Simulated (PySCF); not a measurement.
C3H7NO, charge +1, doublet, geometry from GFN2-xTB (a state made from the parent by changing its charge; the spin is typed, not shown lowest); B3LYP/STO-3G in PySCF.

The PySCF input:
```python
from pyscf import gto, scf, dft

mol = gto.Mole()
mol.atom = '''
    C     1.68329532   -0.09113492    0.47107214
    N     0.30909104   -0.14608122    0.16349990
    C    -0.42617618   -1.34232541    0.28466214
    C    -0.34916912    0.93542627   -0.43101806
    O    -1.52597055    0.94316640   -0.61483085
    H     2.04633719    0.93710356    0.48465930
    H     1.87719781   -0.57056285    1.43783359
    H     2.28710937   -0.66123588   -0.25266241
    H    -1.47165484   -1.09054420    0.51899731
    H    -0.49417325   -1.88764987   -0.67172278
    H     0.02006589   -2.01902430    1.01297292
    H     0.33154470    1.75735509   -0.70422756
'''
mol.basis = 'sto-3g'
mol.charge = 1
mol.spin = 1
mol.verbose = 4
mol.build()

mf = dft.UKS(mol)
mf.xc = 'b3lyp'
mf.kernel()
```

It wrote (shortened):

```
PySCF version 2.14.0

[INPUT] verbose = 4
[INPUT] num. atoms = 12
[INPUT] num. electrons = 39
[INPUT] charge = 1
[INPUT] spin (= nelec alpha-beta = 2S) = 1
[INPUT] symmetry False subgroup None
[INPUT] Mole.unit = angstrom
[INPUT] Symbol           X                Y                Z      unit          X                Y                Z       unit  Magmom
[INPUT]  1 C      1.683295320000  -0.091134920000   0.471072140000 AA    3.180967141562  -0.172220039184   0.890197329513 Bohr   0.0
[INPUT]  2 N      0.309091040000  -0.146081220000   0.163499900000 AA    0.584097413157  -0.276053497742   0.308970032394 Bohr   0.0
[INPUT]  3 C     -0.426176180000  -1.342325410000   0.284662140000 AA   -0.805356261013  -2.536627394945   0.537933482633 Bohr   0.0
[INPUT]  4 C     -0.349169120000   0.935426270000  -0.431018060000 AA   -0.659834007955   1.767699460023  -0.814506088141 Bohr   0.0
[INPUT]  5 O     -1.525970550000   0.943166400000  -0.614830850000 AA   -2.883666413652   1.782326185892  -1.161861919434 Bohr   0.0
[INPUT]  6 H      2.046337190000   0.937103560000   0.484659300000 AA    3.867016847612   1.770869078755   0.915873340723 Bohr   0.0
[INPUT]  7 H      1.877197810000  -0.570562850000   1.437833590000 AA    3.547389742533  -1.078207523351   2.717111697800 Bohr   0.0
[INPUT]  8 H      2.287109370000  -0.661235880000  -0.252662410000 AA    4.322010326227  -1.249554716936  -0.477462756873 Bohr   0.0
[INPUT]  9 H     -1.471654840000  -1.090544200000   0.518997310000 AA   -2.781024597491  -2.060829864733   0.980762775286 Bohr   0.0
[INPUT] 10 H     -0.494173250000  -1.887649870000  -0.671722780000 AA   -0.933852100586  -3.567141273371  -1.269372085831 Bohr   0.0
[INPUT] 11 H      0.020065890000  -2.019024300000   1.012972920000 AA    0.037919036546  -3.815402965842   1.914241390401 Bohr   0.0
[INPUT] 12 H      0.331544700000   1.757355090000  -0.704227560000 AA    0.626528681051   3.320919823710  -1.330797217771 Bohr   0.0

nuclear repulsion = 183.659466301356
number of shells = 22
number of NR pGTOs = 96
number of NR cGTOs = 32
basis = sto-3g
ecp = {}

******** <class 'pyscf.dft.uks.UKS'> ********
method = UKS
initial guess = minao
damping factor = 0
level_shift factor = 0
DIIS = <class 'pyscf.scf.diis.CDIIS'>
diis_start_cycle = 1
diis_space = 8
diis_damp = 0
SCF conv_tol = 1e-09
SCF conv_tol_grad = None
SCF max_cycles = 50
direct_scf = True
direct_scf_tol = 1e-13
number electrons alpha = 20  beta = 19
XC library pyscf.dft.libxc version 7.1.2
    S. Lehtola, C. Steigemann, M. J. T. Oliveira, and M. A. L. Marques,  SoftwareX 7, 1–5 (2018)
XC functionals = b3lyp
    P. J. Stephens, F. J. Devlin, C. F. Chabalowski, and M. J. Frisch,  J. Phys. Chem. 98, 11623 (1994)
radial grids:
    Treutler-Ahlrichs [JCP 102, 346 (1995); DOI:10.1063/1.469408] (M4) radial grids

becke partition: Becke, JCP 88, 2547 (1988); DOI:10.1063/1.454033
pruning grids: <function nwchem_prune>
grids dens level: 3
symmetrized grids: False
atomic radii adjust function: <function treutler_atomic_radii_adjust>
small_rho_cutoff = 0
Set gradient conv threshold to 3.16228e-05
tot grids = 139000
init E= -246.048759131382

cycle= 1 E= -244.806043881751  delta_E= 1.24  |g|= 0.559  |ddm|= 3.08
cycle= 2 E= -243.24181578197  delta_E= 1.56  |g|= 1.69  |ddm|= 2.68
cycle= 3 E= -245.014375771163  delta_E= -1.77  |g|= 0.0822  |ddm|= 2.26
cycle= 4 E= -245.015708117714  delta_E= -0.00133  |g|= 0.0875  |ddm|= 0.285
cycle= 5 E= -245.020672058169  delta_E= -0.00496  |g|= 0.0205  |ddm|= 0.119
cycle= 6 E= -245.021127729603  delta_E= -0.000456  |g|= 0.00822  |ddm|= 0.0425
cycle= 7 E= -245.021297415127  delta_E= -0.00017  |g|= 0.00314  |ddm|= 0.0385
cycle= 8 E= -245.021338536789  delta_E= -4.11e-05  |g|= 0.00319  |ddm|= 0.0251
cycle= 9 E= -245.021355412766  delta_E= -1.69e-05  |g|= 0.00289  |ddm|= 0.0163
cycle= 10 E= -245.021365077088  delta_E= -9.66e-06  |g|= 0.00179  |ddm|= 0.00932
cycle= 11 E= -245.021376834592  delta_E= -1.18e-05  |g|= 0.00053  |ddm|= 0.0224
cycle= 12 E= -245.021378711288  delta_E= -1.88e-06  |g|= 0.000135  |ddm|= 0.0107
cycle= 13 E= -245.021378800855  delta_E= -8.96e-08  |g|= 6.75e-05  |ddm|= 0.00185
cycle= 14 E= -245.021378819784  delta_E= -1.89e-08  |g|= 1.06e-05  |ddm|= 0.00142
cycle= 15 E= -245.021378819965  delta_E= -1.8e-10  |g|= 7.04e-06  |ddm|= 4.8e-05
Extra cycle  E= -245.021378819978  delta_E= -1.28e-11  |g|= 9.02e-06  |ddm|= 2.56e-05
converged SCF energy = -245.021378819978  <S^2> = 0.77777067  2S+1 = 2.0275805
```
